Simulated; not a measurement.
Calculated with an electronic-structure code (gas phase, PBE0-D4/def2-TZVP geometries, no zero-point term in ΔE). CBS: MP2 limit from def2 TZ/QZ plus the TZ coupled-cluster correction, frozen cores. DFT in def2-TZVPP. B3LYP here is the variant with VWN-RPA as its local correlation; programs differ in this. def2 core potentials past Kr. For Sb outer-core shells are correlated without core-valence functions, which leaves a few kJ/mol of doubt a bond. Each species was taken in one conformer, which may not be the lowest.

Consider the cleavage of the Si–Sb bond: `C[O][Sb]([F])[SiH3]` + `[AlH2][NH][SiH3]` → `[AlH2][N]([SiH3])[SiH3]` + `C[O][SbH][F]`.

```
             level  ΔE (kJ/mol)  difference from CCSD(T)/CBS
         revPBE-D4        -23.6                         12.2
           BLYP-D4        -26.9                          8.9
         r2SCAN-D4        -31.3                          4.5
            B97M-V        -37.3                         -1.5
          B3LYP-D4        -32.0                          3.8
        r2SCANh-D4        -32.8                          3.0
           ωB97X-V        -37.1                         -1.3
              BLYP        -17.8                         18.0
             B3LYP        -25.4                         10.4
             BHLYP        -35.9                         -0.1
           LC-ωPBE        -33.7                          2.1
CCSD(T)/def2-TZVPP        -41.4                         -5.6
     HF/def2-QZVPP        -44.8                         -9.0
SCS-MP2/def2-QZVPP        -42.8                         -7.0
     MP2/CBS(def2)        -38.3                         -2.5
    CCSD/CBS(def2)        -36.5                         -0.7
       CCSD(T)/CBS        -35.8                            0
```

Largest T1 diagnostic among the species: 0.015.

From r2SCAN to r2SCAN0 (25 % exact exchange), in def2-TZVPP and without D4, ΔE moves by −3.6 kJ/mol. Leaving LDA and LC-ωPBE aside and taking each functional with its dispersion term where it has one, the values, not all of them listed here, spread over 20.8 kJ/mol, from BHLYP-D4 to PBE-D4. LDA lies −9.9 kJ/mol from PBE without D4.

CCSD(T)/CBS has its own doubt, a few kJ/mol and more with outer-core shells, so smaller differences from it don't rank the levels.

Wall-clock times of runs on species here (8 to 12 atoms): BLYP-D4/def2-TZVPP single point (4 runs), 1.4 to 2.2 s each; PBE-D4/def2-TZVPP single point (4 runs), 1.7 to 2.7 s each; r2SCAN-D4/def2-TZVPP single point (4 runs), 3 to 5 s each; B3LYP-D4/def2-TZVPP single point (4 runs), 3.1 to 6.5 s each; MP2/def2-QZVPP single point (4 runs), 14 to 19 s each; PBE0-D4/def2-TZVP vibrational analysis (4 runs), 86 s to 3 min each. They ran on 2 to 4 threads of various Arm Neoverse and Intel Xeon processors (where recorded). Some hosts were shared, and the program was a development build.
